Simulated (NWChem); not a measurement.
Species: CH$_{7}$AlS; SMILES of its parts S.[CH3][AlH2]

```xyz
10

Al    -0.7746    -0.8192     0.0000
H     -1.5858    -0.6674     1.3850
H     -1.5861    -0.6658    -1.3846
C      0.9448    -1.8081    -0.0001
H      1.5588    -1.6098    -0.9048
H      0.7548    -2.9041     0.0135
H      1.5701    -1.5901     0.8923
S      0.1009     1.6227     0.0002
H      1.0397     1.4853     0.9804
H      1.0353     1.4865    -0.9846
```
Atoms are numbered in this order, from 1.

Program: NWChem. Pople sets run with spherical d functions. Structure relaxed at the PBE-D3(BJ)/def2-SVP level.

**Question.** Predict the results for PBE/6-311G**. Quantities: highest occupied level (eV); orbital gap (eV); dipole (D).

**Answer.** The highest occupied level (eV) is -6.26 and the orbital gap (eV) is 4.69. The dipole (D) is 3.66.
